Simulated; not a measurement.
Energy difference R1 → P1 + P2, each structure at its B3LYP-D3(BJ)/def2-TZVP stationary point, reached from a drawn start (curvature not checked).
R1, F3Ta (SMILES [F][Ta]([F])[F]) (charge 0, multiplicity 3, Z-matrix in Å and degrees):
```
Ta
F 1 1.8739
F 1 1.8930 2 132.17
F 1 1.9003 2 125.58 3 179.99
```
P1, F2Ta (SMILES [F][Ta][F]) (charge 0, multiplicity 4):
```xyz
3

Ta     0.0000     0.0000    -0.0035
F      1.8916    -0.0043     0.0118
F     -1.8916     0.0043    -0.0083
```
P2: F atom, charge 0, multiplicity 2.

P less R. No zero-point or thermal terms; open shells are unrestricted; no spin–orbit coupling. The spin states of the d-block species are the ones drawn and need not be the lowest.

Correlated levels freeze the cores. CBS(a, b) extrapolates the correlation energy as X⁻³ and adds the Hartree–Fock energy of set b.

Codes used: unnamed code (Gaussian orbitals). All values are computed, each at the level named. Elements past Kr take the def2 small-core potentials, without spin–orbit coupling.

Estimate the reaction energy that CCSD(T)/CBS(def2-TZVPP, def2-QZVPP) returns for this input.

5.98 eV

What is the computed reaction energy (SCS-MP2/def2-TZVPP)?

6.14 eV

Give the reaction energy at the level BHLYP/def2-TZVPP.

5.55 eV

The program is a first-principles code.
